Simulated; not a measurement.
All-electron atom: Sb+ in [Kr] 4d8 5s2 5p2 5d2 (not the ground configuration).

Method: Dirac Kohn-Sham, PBE, spin-unpolarised, spherical densities, point nucleus; open shells are shared between the two j in proportion to 2j + 1; computed with a radial shooting solver on a logarithmic mesh with Libxc functionals.

Energy parts (hartree):
total: -6479.77803
kinetic: 6838.44247
electron-nucleus: -15684.14476
Hartree: 2535.14834
exchange-correlation: -169.22408

Orbitals (lengths in bohr, moments of r in powers of bohr):
orbital      occ.  eigenvalue (hartree)   <1/r>  small-component weight
1s1/2           2             -1114.147   54.33                3.52e-02
2s1/2           2             -170.5216   12.63                7.47e-03
2p1/2           2             -159.6011   12.61                7.49e-03
2p3/2           4             -150.3475   11.70                7.14e-03
3s1/2           2             -34.37787   4.478                2.18e-03
3p1/2           2             -29.91712   4.387                2.12e-03
3p3/2           4             -28.20798   4.165                2.03e-03
3d3/2           4             -20.33876   4.015                1.91e-03
3d5/2           6             -19.98334   3.958                1.88e-03
4s1/2           2              -6.54510   1.789                6.12e-04
4p1/2           2              -5.01989   1.681                5.54e-04
4p3/2           4              -4.69301   1.611                5.26e-04
4d3/2         3.2              -2.24985   1.366                3.96e-04
4d5/2         4.8              -2.19928   1.349                3.89e-04
5s1/2           2              -1.07534  0.6720                1.21e-04
5p1/2    0.666667              -0.71088  0.5778                9.14e-05
5p3/2     1.33333              -0.66965  0.5556                8.57e-05
5d3/2         0.8              -0.23111  0.3531                3.63e-05
5d5/2         1.2              -0.22792  0.3492                3.56e-05
6s1/2           0              -0.24270  0.2644                2.37e-05
6p1/2           0              -0.16538  0.2166                1.65e-05
6p3/2           0              -0.15926  0.2103                1.57e-05

The highest occupied level is 5d5/2 at -6.202 eV. The configuration is held as typed, so some empty levels lie below it. Summed over all electrons, <r^2> = 68.69 bohr^2, which gives a Langevin (diamagnetic) susceptibility term of -54.4 x 10^-6 cm^3/mol.

The calculation behind this took 0.36 s on one thread (processor not recorded).
